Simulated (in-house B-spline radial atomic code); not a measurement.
Configurations of At5+, with energies counted from [Xe] 4f14 5d10 6s2. Computed with a B-spline radial code for spherical atoms: Dirac-Hartree-Fock, average of configuration, Fermi nucleus of rms radius 5.53912 fm. Energies include first-order Breit, QED and recoil terms.

Occupations are held fixed; configurations that lie above the ionisation limit could autoionise.

```json
{"configuration": "[Xe] 4f14 5d10 5g1 6s1", "E - E(ref) (eV)": "52.096", "highest orbital": "5g7/2", "its <r> (bohr)": "4.494"}
{"configuration": "[Xe] 4f14 5d10 6s1 8f1", "E - E(ref) (eV)": "60.721", "highest orbital": "8f7/2", "its <r> (bohr)": "10.03"}
{"configuration": "[Xe] 4f14 5d10 6s1 10g1", "E - E(ref) (eV)": "66.894", "highest orbital": "10g7/2", "its <r> (bohr)": "23.04"}
{"configuration": "[Xe] 4f14 5d9 6s2 7p1", "E - E(ref) (eV)": "71.266", "highest orbital": "7p3/2", "its <r> (bohr)": "3.999"}
{"configuration": "[Xe] 4f14 5d9 6s2 10f1", "E - E(ref) (eV)": "95.501", "highest orbital": "10f7/2", "its <r> (bohr)": "17.55"}
{"configuration": "[Xe] 4f14 5d9 6s2 10g1", "E - E(ref) (eV)": "97.152", "highest orbital": "10g7/2", "its <r> (bohr)": "22.96"}
{"configuration": "[Kr] 4d10 4f14 5s2 5p5 5d10 6s2 9s1", "E - E(ref) (eV)": "176.52", "highest orbital": "9s1/2", "its <r> (bohr)": "8.135"}
{"configuration": "[Xe] 4f13 5d10 6s2 10s1", "E - E(ref) (eV)": "256.76", "highest orbital": "10s1/2", "its <r> (bohr)": "11.21"}
{"configuration": "[Xe] 4f13 5d10 6s2 9g1", "E - E(ref) (eV)": "261.59", "highest orbital": "9g7/2", "its <r> (bohr)": "18.25"}
{"configuration": "[Kr] 4d9 4f14 5s2 5p6 5d10 6s2 6f1", "E - E(ref) (eV)": "556.93", "highest orbital": "6f7/2", "its <r> (bohr)": "4.213"}
{"configuration": "[Kr] 4d9 4f14 5s2 5p6 5d10 6s2 9p1", "E - E(ref) (eV)": "566.89", "highest orbital": "9p3/2", "its <r> (bohr)": "9.06"}
{"configuration": "[Kr] 4d9 4f14 5s2 5p6 5d10 6s2 10p1", "E - E(ref) (eV)": "570.5", "highest orbital": "10p3/2", "its <r> (bohr)": "12.35"}
{"configuration": "[Kr] 4d9 4f14 5s2 5p6 5d10 6s2 8g1", "E - E(ref) (eV)": "572.67", "highest orbital": "8g7/2", "its <r> (bohr)": "14.05"}
```

(1) Order these further configurations by energy, lowest first.
A. [Xe] 4f13 5d10 6s2 10p1
B. [Kr] 4d9 4f14 5s2 5p6 5d10 6s2 6p1
C. [Xe] 4f14 5d10 6s1 8p1
D. [Xe] 4f13 5d10 6s2 9d1
E. [Xe] 4f14 5d9 6s2 6f1

(2) How far above the reference does [Xe] 4f14 5d9 6s2 9s1 lie?

(3) How far above the reference does [Kr] 4d10 4f14 5s2 5p5 5d10 6s2 7f1 lie?

(4) How far above the reference does [Kr] 4d10 4f14 5s2 5p5 5d10 6s2 6g1 lie?

(5) One of these lies 58.46 eV from the reference. Which?
A. [Kr] 4d10 4f14 5s2 5p5 5d10 6s2 7s1
B. [Xe] 4f14 5d10 6s1 8d1
C. [Xe] 4f14 5d9 6s2 8g1
D. [Xe] 4f14 5d10 6s1 9p1

Answers

(1) C (52.546 eV), E (78.877 eV), D (256.53 eV), A (257.79 eV), B (520.4 eV).

(2) 86.972 eV; its least bound orbital is 9s1/2 with <r> = 8.147 bohr.

(3) 175.99 eV; its least bound orbital is 7f7/2 with <r> = 6.827 bohr.

(4) 177.89 eV; its least bound orbital is 6g7/2 with <r> = 7.14 bohr.

(5) D.

Run times: 28 timed runs behind this needed 1.6 to 8.5 s of wall time each (median 3.5 s), on one thread (processor not recorded).
